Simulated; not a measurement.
Values are calculated unless marked as measured or tabulated.
All-electron atom: Lr32+ in [Xe] 4f14 5d3. Code: a radial shooting solver on a logarithmic mesh with Libxc functionals. Model: Dirac Kohn-Sham, LB94 model potential, spin-unpolarised, spherical densities, finite nucleus; open shells fill j = l - 1/2 first; Fermi nuclear charge, rms radius 5.95 fm (estimated from 0.836 A^(1/3) + 0.57 fm).

Unscreened Slater integrals over Kohn-Sham orbitals (eV). Large and small components are both included. Empty in this configuration: 5d5/2.

| integral | value |
|---|---|
| F0(5d3/2,5d3/2) | 40.661 |
| F2(5d3/2,5d3/2) | 21.440 |
| F0(5d3/2,5p3/2) | 41.309 |
| F2(5d3/2,5p3/2) | 21.905 |
| G1(5d3/2,5p3/2) | 27.782 |
| G3(5d3/2,5p3/2) | 17.800 |
| F0(5d3/2,5p1/2) | 43.380 |
| G1(5d3/2,5p1/2) | 26.641 |
| F0(5d3/2,5s1/2) | 43.629 |
| G2(5d3/2,5s1/2) | 20.543 |
| F0(5d3/2,5d5/2) | 40.109 |
| F2(5d3/2,5d5/2) | 21.144 |
| G2(5d3/2,5d5/2) | 21.027 |
| G4(5d3/2,5d5/2) | 14.585 |
| F0(5p3/2,5p3/2) | 42.020 |
| F2(5p3/2,5p3/2) | 22.523 |
| F0(5p3/2,5p1/2) | 44.224 |
| G2(5p3/2,5p1/2) | 21.414 |
| F0(5p3/2,5s1/2) | 44.493 |
| G1(5p3/2,5s1/2) | 27.538 |
| F0(5p3/2,5d5/2) | 40.725 |
| F2(5p3/2,5d5/2) | 21.547 |
| G1(5p3/2,5d5/2) | 27.312 |
| G3(5p3/2,5d5/2) | 17.458 |
| F0(5p1/2,5p1/2) | 47.084 |
| F0(5p1/2,5s1/2) | 47.421 |
| G1(5p1/2,5s1/2) | 32.556 |
| F0(5p1/2,5d5/2) | 42.657 |
| G3(5p1/2,5d5/2) | 15.918 |
| F0(5s1/2,5s1/2) | 47.776 |
| F0(5s1/2,5d5/2) | 42.892 |
| G2(5s1/2,5d5/2) | 19.173 |
| F0(5d5/2,5d5/2) | 39.591 |
| F2(5d5/2,5d5/2) | 20.916 |
| F4(5d5/2,5d5/2) | 14.504 |

The calculation behind this took 0.19 s of wall time on one thread (processor not recorded).
